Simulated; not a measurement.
Values are calculated unless marked as measured or tabulated.
All-electron atom: Sm V in [Xe] 4f4.

Level of theory: scalar-relativistic Kohn-Sham, r2SCAN, spin-polarised, spherical densities, finite nucleus; open shells are filled with parallel spins first (spin-orbit coupling, left out, can overturn this in heavy ions); meta-GGA in the generalised Kohn-Sham scheme; Fermi nuclear charge, rms radius 5.0819 fm (a radial shooting solver on a logarithmic mesh with Libxc functionals).

Energy parts (hartree):
total: -10424.7962
kinetic: 11143.3121
electron-nucleus: -25267.8170
Hartree: 3933.8354
exchange-correlation: -234.1266

Orbitals (lengths in bohr, moments of r in powers of bohr; <r^-3> diverges for s and p1/2; r(max) is where P^2 peaks):
| orbital | occ. | eigenvalue (hartree) | r(max) | <r^-3> | <r^2> |
|---|---|---|---|---|---|
| 1s up | 1 | -1719.739 | 0.01449 | - | 0.0007051 |
| 1s down | 1 | -1719.739 | 0.01449 | - | 0.0007051 |
| 2s down | 1 | -283.4098 | 0.08211 | - | 0.01111 |
| 2s up | 1 | -283.4093 | 0.08211 | - | 0.01111 |
| 2p down | 3 | -252.8933 | 0.06636 | 10160 | 0.008922 |
| 2p up | 3 | -252.8932 | 0.06636 | 10160 | 0.008923 |
| 3s up | 1 | -63.98094 | 0.2334 | - | 0.07409 |
| 3s down | 1 | -63.91126 | 0.2333 | - | 0.07399 |
| 3p up | 3 | -54.39050 | 0.2289 | 2108 | 0.07428 |
| 3p down | 3 | -54.32066 | 0.2288 | 2112 | 0.07415 |
| 3d up | 5 | -41.39943 | 0.1881 | 284.8 | 0.06285 |
| 3d down | 5 | -41.34474 | 0.1879 | 285.4 | 0.06270 |
| 4s up | 1 | -14.47133 | 0.5389 | - | 0.3759 |
| 4s down | 1 | -14.29669 | 0.5386 | - | 0.3758 |
| 4p up | 3 | -11.28908 | 0.5619 | 465.5 | 0.4229 |
| 4p down | 3 | -11.11321 | 0.5615 | 465.1 | 0.4229 |
| 4d up | 5 | -6.80350 | 0.5851 | 53.04 | 0.5092 |
| 4d down | 5 | -6.62626 | 0.5848 | 52.92 | 0.5110 |
| 5s up | 1 | -3.28230 | 1.226 | - | 2.009 |
| 5s down | 1 | -3.20016 | 1.238 | - | 2.069 |
| 5p up | 3 | -2.43856 | 1.364 | 76.00 | 2.559 |
| 5p down | 3 | -2.37854 | 1.380 | 71.82 | 2.640 |
| 4f up | 4 | -1.95909 | 0.5944 | 7.447 | 0.8762 |
| 4f down | 0 | -1.79451 | 0.5962 | 7.260 | 0.9308 |
| 5d up | 0 | -1.34261 | 1.700 | 6.187 | 4.323 |
| 5d down | 0 | -1.30599 | 1.729 | 5.901 | 4.424 |
| 6s up | 0 | -1.08441 | 2.761 | - | 9.664 |
| 6s down | 0 | -1.04952 | 2.778 | - | 9.897 |

The highest occupied level is 4f up at -53.310 eV. The electron density at the nucleus is 5.566e+05 e/bohr^3 (large components only).

Timing: the run behind this took 0.38 s on one thread of Intel Xeon Platinum 8259CL. The host was shared with other jobs.
